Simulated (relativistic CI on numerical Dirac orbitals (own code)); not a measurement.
## Forbidden transitions in Og XLVIII

Calculated at this level of theory: Dirac-Coulomb-Breit CI, separate exchange-only KLI orbitals for each configuration, model QED (radiative potential, 1s self-energy scaled to tabulated hydrogen-like ionisation energies up to Z = 110 and extrapolated), unscaled Slater integrals (own radial code, finite nucleus).

CI space (outside the closed core [Kr] 4d10 4f14): 5s2 5p6 5d3, 5s2 5p6 5d2 5f, 5s2 5p5 5d4, 5s2 5p6 5d2 5g, 5s2 5p6 5d2 6s, 5s2 5p5 5d3 5f, 5s 5p6 5d4, 5s2 5p6 5d 5f 6s, 5s2 5p5 5d3 5g, 5s2 5p6 5d2 6p, 5s2 5p6 5d 5f 5g, 5s 5p6 5d3 5f, 5s2 5p6 5d2 6d, 5s 5p6 5d3 5g, 5s2 5p6 5d2 7s, 5s2 5p6 5d2 6g, 5s2 5p6 5d2 7d, 5s2 5p6 5d2 8s, 5s2 5p6 5d 5f2, 5s2 5p6 5f3, 5s2 5p6 5f2 5g, 5s2 5p6 5f2 6s, 5s2 5p5 5d 5f3, 5s2 5p6 5d 6s2, 5s2 5p6 5f 6s2, 5s2 5p6 5g 6s2, 5s2 5p5 5d 5f 6s2, 5s 5p6 5d2 6s2, 5s 5p6 5d 5f 6s2, 5s 5p6 5d 5g 6s2, 5s 5p5 5d2 5f 6s2. Double excitations out of closed p, d and f shells are left out; levels of such configurations are missing from the list, as are those of other unlisted configurations, and high levels can miss mixing partners. These lack a partner that the ground configuration has and come out too high: 5s2 5p5 5d3 5g, 5s2 5p6 5d2 6p, 5s 5p6 5d3 5f, 5s2 5p6 5d2 6d, 5s 5p6 5d3 5g.

```csv
λ vac (nm),Lower,Upper,Type,A (s⁻¹),log gf
3.0920,5s2 5p6 5d3 2D_3/2 [1],5s2 5p6 5d2 6s 4P_1/2 [185],E2,3.39e+08,-4.01
3.1334,5s2 5p6 5d3 4F_5/2 [2],5s2 5p6 5d2 6s 4F_5/2 [219],E2,5.89e+07,-4.28
3.1396,5s2 5p6 5d3 4F_5/2 [2],5s2 5p6 5d2 6s 4F_7/2 [218],E2,2.53e+08,-3.52
3.1516,5s2 5p6 5d3 2D_3/2 [1],5s2 5p6 5d2 6s 2F_5/2 [182],E2,4.11e+08,-3.44
3.1548,5s2 5p6 5d3 4P_3/2 [3],5s2 5p6 5d2 6s 4F_7/2 [218],E2,1.03e+08,-3.91
3.1631,5s2 5p6 5d3 2D_3/2 [1],5s2 5p6 5d2 6s 4F_3/2 [180],E2,1.38e+08,-4.08
3.1645,5s2 5p6 5d3 2H_9/2 [4],5s2 5p6 5d2 6s 4F_5/2 [219],E2,2.15e+08,-3.71
3.1709,5s2 5p6 5d3 2H_9/2 [4],5s2 5p6 5d2 6s 4F_7/2 [218],E2,4.69e+07,-4.25
3.1725,5s2 5p6 5d3 2G_7/2 [6],5s2 5p6 5d2 6s 4F_7/2 [218],E2,6.81e+07,-4.08
3.6358,5s2 5p6 5d3 4F_5/2 [2],5s2 5p6 5d2 6s 2F_5/2 [182],E2,6.38e+07,-4.12
3.6468,5s2 5p6 5d3 4F_7/2 [8],5s2 5p6 5d2 6s 4F_5/2 [219],E2,2.39e+08,-3.54
3.6511,5s2 5p6 5d3 4F_5/2 [2],5s2 5p6 5d2 6s 4F_3/2 [180],E2,1.61e+08,-3.89
3.6553,5s2 5p6 5d3 4F_7/2 [8],5s2 5p6 5d2 6s 4F_7/2 [218],E2,1.07e+08,-3.77
3.6716,5s2 5p6 5d3 4P_3/2 [3],5s2 5p6 5d2 6s 4F_3/2 [180],E2,1.47e+08,-3.93
3.6777,5s2 5p6 5d3 2H_9/2 [4],5s2 5p6 5d2 6s 2F_5/2 [182],E2,2.90e+08,-3.45
3.6778,5s2 5p6 5d3 4F_9/2 [9],5s2 5p6 5d2 6s 4F_7/2 [218],E2,1.42e+08,-3.64
3.6800,5s2 5p6 5d3 2G_7/2 [6],5s2 5p6 5d2 6s 2F_5/2 [182],E2,1.51e+08,-3.74
3.6861,5s2 5p6 5d3 4P_3/2 [10],5s2 5p6 5d2 6s 4F_5/2 [219],E2,1.18e+08,-3.84
3.6949,5s2 5p6 5d3 2D_5/2 [7],5s2 5p6 5d2 6s 4P_1/2 [185],E2,4.51e+08,-3.73
3.6956,5s2 5p6 5d3 2G_7/2 [6],5s2 5p6 5d2 6s 4F_3/2 [180],E2,1.13e+08,-4.03
```

Terms are leading LS components. Brackets give the number of a level in order of energy, since labels repeat. The list gives strong lines, with weight on those to low levels, among the lowest 400 of 8099 levels, so that lines to higher ones, which can be the strongest, are missing. Levels whose partners in the same complex of configurations lie outside the list can be far off, and so can their lines. Rates are taken at the computed energies, electric ones in the length gauge.

At this charge energies of transitions that change n are usually good to better than 1 %, and those within a shell (Δn = 0) to a few per cent.

LS names give the leading component of a level, which can be under half, so a name can repeat, a term be missing and a line seem to break the LS rules.

The run behind this took 14 s (wall time) on one thread of AMD EPYC 7R43 (Zen 3). The host was shared with other jobs.
